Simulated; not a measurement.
Reaction (ligand exchange at the Si–O bond): `CC[Si](O)(F)F` + HCl → `CC[Si](F)(F)Cl` + H₂O

Computed with an electronic-structure code on PBE0-D4/def2-TZVP structures; ΔE is electronic, products minus reactants. CCSD(T)/CBS adds triple-zeta CCSD(T) − MP2 to the extrapolated MP2 energy (def2 sets, frozen cores). This one scheme is used for every species. DFT in def2-TZVPP. B3LYP here is the variant with VWN-RPA as its local correlation; programs differ in this. HSE06 is defined as in plane-wave codes. One conformer a species, not always the lowest.

```
             level  ΔE (kJ/mol)  difference from CCSD(T)/CBS
       LDA (SPW92)         15.6                          2.6
            PBE-D4          7.1                         -5.9
         revPBE-D4          5.4                         -7.6
           BLYP-D4         13.9                          0.9
         r2SCAN-D4         13.3                          0.3
           PBE0-D4          9.4                         -3.6
          B3LYP-D4         15.8                          2.8
        r2SCAN0-D4         14.3                          1.3
          HSE06-D4          9.1                         -3.9
          BHLYP-D4         18.6                          5.6
      CAM-B3LYP-D4         21.0                          8.0
           ωB97X-V         14.8                          1.8
           ωB97M-V         14.4                          1.4
            B2PLYP         18.0                          5.0
          PBE-QIDH         13.1                          0.1
               PBE          8.9                         -4.1
              BLYP         17.3                          4.3
            r2SCAN         13.6                          0.6
              PBE0         11.0                         -2.0
             B3LYP         18.9                          5.9
           r2SCAN0         14.8                          1.8
             HSE06         10.7                         -2.3
             BHLYP         22.1                          9.1
         CAM-B3LYP         22.8                          9.8
           LC-ωPBE         15.3                          2.3
RPA@PBE/def2-TZVPP         20.0                          7.0
       HF/def2-SVP         22.2                          9.2
      MP2/def2-SVP         18.3                          5.3
     CCSD/def2-SVP         20.8                          7.8
  CCSD(T)/def2-SVP         19.8                          6.8
     HF/def2-TZVPP         25.3                         12.3
    MP2/def2-TZVPP         14.0                          1.0
SCS-MP2/def2-TZVPP         17.7                          4.7
   CCSD/def2-TZVPP         20.5                          7.5
CCSD(T)/def2-TZVPP         18.4                          5.4
     HF/def2-QZVPP         25.4                         12.4
    MP2/def2-QZVPP         11.0                         -2.0
      HF/CBS(def2)         25.4                         12.4
     MP2/CBS(def2)          8.7                         -4.3
    CCSD/CBS(def2)         15.1                          2.1
       CCSD(T)/CBS         13.0                            0
```

Largest T1 diagnostic among the species: 0.011.

The D4 term adds −3.0 kJ/mol with B3LYP and −1.6 kJ/mol with PBE0; it sums over pairs of atoms, weighted by their polarisabilities, and B3LYP, whose exchange is more repulsive, gets the larger term. From BLYP to BHLYP (50 % exact exchange), in def2-TZVPP and without D4, ΔE moves by +4.8 kJ/mol. Leaving LDA and LC-ωPBE aside and taking each functional with its dispersion term where it has one, the values spread over 15.6 kJ/mol, from revPBE-D4 to CAM-B3LYP-D4. LDA lies +6.7 kJ/mol from PBE without D4.

CCSD(T)/CBS has its own doubt, a few kJ/mol and more with outer-core shells, so smaller differences from it don't rank the levels.

Wall times of runs on species here (2 to 12 atoms): CCSD(T)/def2-QZVPP single point (2 runs), 0.95 to 1.4 s each on 2 threads; PBE0-D4/def2-TZVPP single point (4 runs), 0.2 to 4.3 s each on 2 to 4 threads; B3LYP-D4/def2-TZVPP single point (4 runs), 0.25 to 7 s each on 2 to 4 threads; wB97X-V/def2-TZVPP single point (4 runs), 0.5 to 11 s each on 2 to 4 threads; wB97M-V/def2-TZVPP single point (4 runs), 0.55 to 16 s each on 2 to 4 threads; CCSD(T)/def2-TZVPP single point (4 runs), 0.25 s to 6.2 min each on 2 to 4 threads. They ran on Arm Neoverse V1 or Arm Neoverse V2 (where recorded). Some hosts were shared with other jobs. The program was a development build.
